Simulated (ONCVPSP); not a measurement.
# PBE ONCV dataset for Ba (Z = 56), scalar-relativistic all-electron reference.

ONCVPSP 4.0.1 input, shortened (lines: element, Z, core and valence counts, functional; n l f; lmax; l rc ep ncon nbas qcut; lloc lpopt rc5 dvloc0; l nproj debl; icmod fcfact rcfact), PBE, scalar-relativistic:

```
  Ba 56.00   11    1        4      upf
    1    0    2.00
    2    0    2.00
    2    1    6.00
    3    0    2.00
    3    1    6.00
    3    2   10.00
    4    0    2.00
    4    1    6.00
    4    2   10.00
    5    0    2.00
    5    1    6.00
    6    0    1.50
    2
    0    3.35    0.00    5    8    1.70
    1    2.55    0.08    4    8    2.60
    2    3.10    0.10    4    8    3.70
    4    4    2.00    3.00
    0    3    1.10
    1    2    2.00
    2    1    1.00
    4    0.70    0.00
```

All-electron outer shells of the reference configuration (PBE, scalar-relativistic, ld1.x):

| shell | level (eV) | outermost node (bohr) | outermost maximum (bohr) |
| --- | --- | --- | --- |
| 6s | -5.34 | 1.96 | 4.00 |

Task: Does the generator finish with these settings?

Result: No. ONCVPSP 4.0.1 stopped with "ERROR pspot: first pseudo wave function has node, program will stop": the optimised pseudo-wave of the first projector has a node, so the radial equation cannot be inverted for a potential. It happened in the p channel.

Run time: the ONCVPSP run behind this lasted 1.3 s of wall time on one thread (processor not recorded).
